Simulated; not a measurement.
Reactions of C₃H₆O₂, SMILES `CCOC=O`.

Gas-phase electronic energies from the program, PBE0-D4/def2-TZVP geometries. CCSD(T)/CBS adds triple-zeta CCSD(T) − MP2 to the extrapolated MP2 energy (def2 sets, frozen cores). This one scheme is used for every species, atoms too. DFT in def2-TZVPP. B3LYP here is the variant with VWN-RPA as its local correlation; programs differ in this. No spin–orbit coupling; open shells (•) take unrestricted orbitals. Spin–orbit coupling would lower the free atoms: a little for C, O. Each species was taken in one conformer, which may not be the lowest.

| reaction | ωB97M-V (eV) | B3LYP-D4 (eV) | CCSD(T)/CBS(def2) (eV) |
| --- | --- | --- | --- |
| `CCOC=O` + H–F → `O=COCF` + CH₄ | 0.22 | 0.20 | 0.35 |
| `CCOC=O` + `CCC` → `CCC(C)C` + `O=CO` | -0.34 | -0.27 | -0.36 |
| `CCOC=O` + `N[SiH](F)Cl` → `C[Si](N)(F)Cl` + `COC=O` | -0.48 | -0.47 | -0.45 |
| `CCOC=O` → `COC(C)=O` | -0.20 | -0.19 | -0.18 |
| `CCOC=O` → 3 C• + 6 H• + 2 O• | 47.11 | 46.97 | 46.94 |
| `CCOC=O` → `COC=O` + `[CH2]` (triplet) | 4.66 | 4.54 | 4.63 |
| `CCOC=O` + `O[Si](O)(O)S` → `CCS[Si](O)(O)O` + `O=CO` | -0.22 | -0.22 | -0.24 |
| `CCOC=O` → `COCC=O` | 1.15 | 1.15 | 1.15 |
| `CCOC=O` + `O[SiH2][SiH2]O` → `O=CO[SiH2][SiH2]O` + `CCO` | 0.02 | 0.01 | 0.04 |
| `CCOC=O` → `C=COCO` | 1.17 | 1.18 | 1.13 |

Largest T1 diagnostic: 0.016, for `O=CO`.

Wall-clock times of runs on species here (2 to 17 atoms): PBE0-D4/def2-TZVPP single point (19 runs), 0.15 to 21 s each on 2 to 4 threads, plus one NVIDIA H100 GPU for 3 of the runs; PBE0-D4/def2-TZVP vibrational analysis (13 runs), 1.2 s to 3.4 min each on 2 to 4 threads. They ran on various AMD EPYC and Arm Neoverse processors (where recorded). Some hosts and some GPUs were shared with other jobs. The program was a development build.
